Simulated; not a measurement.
Values are calculated unless marked as measured or tabulated.
Yb4+, configuration [Xe] 4f12.

Code: a radial shooting solver on a logarithmic mesh with Libxc functionals. Model: Dirac Kohn-Sham, RPBE, spin-unpolarised, spherical densities, finite nucleus; open shells are shared between the two j in proportion to 2j + 1; Fermi nuclear charge, rms radius 5.3108 fm.

Energy parts (eV):
part                      energy
total                 -382901.94
kinetic                425290.84
electron-nucleus      -947155.16
Hartree                146939.24
exchange-correlation    -7976.87

Orbitals (lengths in bohr, moments of r in powers of bohr; r(max) is where P^2 peaks):
| orbital | occ. | eigenvalue (eV) | <r> | r(max) | <r^2> | <1/r> | small-component weight |
|---|---|---|---|---|---|---|---|
| 1s1/2 | 2 | -61207.31 | 0.01966 | 0.01237 | 0.0005300 | 80.62 | 6.90e-02 |
| 2s1/2 | 2 | -10411.02 | 0.08275 | 0.07077 | 0.008153 | 19.47 | 1.55e-02 |
| 2p1/2 | 2 | -9933.014 | 0.06873 | 0.05297 | 0.005861 | 19.44 | 1.55e-02 |
| 2p3/2 | 4 | -8886.221 | 0.07623 | 0.05939 | 0.007073 | 16.69 | 1.42e-02 |
| 3s1/2 | 2 | -2391.414 | 0.2163 | 0.1997 | 0.05360 | 7.134 | 5.03e-03 |
| 3p1/2 | 2 | -2180.371 | 0.2061 | 0.1875 | 0.04945 | 7.050 | 4.97e-03 |
| 3p3/2 | 4 | -1958.212 | 0.2201 | 0.2008 | 0.05620 | 6.345 | 4.58e-03 |
| 3d3/2 | 4 | -1598.958 | 0.1935 | 0.1581 | 0.04402 | 6.232 | 4.47e-03 |
| 3d5/2 | 6 | -1550.436 | 0.1979 | 0.1618 | 0.04589 | 6.062 | 4.36e-03 |
| 4s1/2 | 2 | -515.9438 | 0.4869 | 0.4553 | 0.2679 | 2.991 | 1.63e-03 |
| 4p1/2 | 2 | -430.4355 | 0.4945 | 0.4566 | 0.2785 | 2.881 | 1.55e-03 |
| 4p3/2 | 4 | -379.8730 | 0.5263 | 0.4848 | 0.3153 | 2.638 | 1.40e-03 |
| 4d3/2 | 4 | -239.1180 | 0.5500 | 0.4851 | 0.3511 | 2.419 | 1.22e-03 |
| 4d5/2 | 6 | -229.8543 | 0.5612 | 0.4941 | 0.3654 | 2.360 | 1.18e-03 |
| 5s1/2 | 2 | -103.2872 | 1.163 | 1.052 | 1.517 | 1.151 | 3.55e-04 |
| 5p1/2 | 2 | -78.6696 | 1.280 | 1.134 | 1.849 | 1.033 | 2.92e-04 |
| 5p3/2 | 4 | -71.4133 | 1.369 | 1.213 | 2.114 | 0.9528 | 2.57e-04 |
| 4f5/2 | 5.14286 | -57.8241 | 0.6915 | 0.4742 | 0.6084 | 1.858 | 7.77e-04 |
| 4f7/2 | 6.85714 | -56.3479 | 0.7020 | 0.4793 | 0.6281 | 1.832 | 7.60e-04 |

The highest occupied level is 4f7/2 at -56.348 eV. Summed over all electrons, <r^2> = 29.52 bohr^2, which gives a Langevin (diamagnetic) susceptibility term of -23.4 x 10^-6 cm^3/mol. The density falls to 0.001 e/bohr^3 at r = 2.94 bohr.

Cost: the calculation behind this took 0.17 s (wall time) on one thread (processor not recorded).
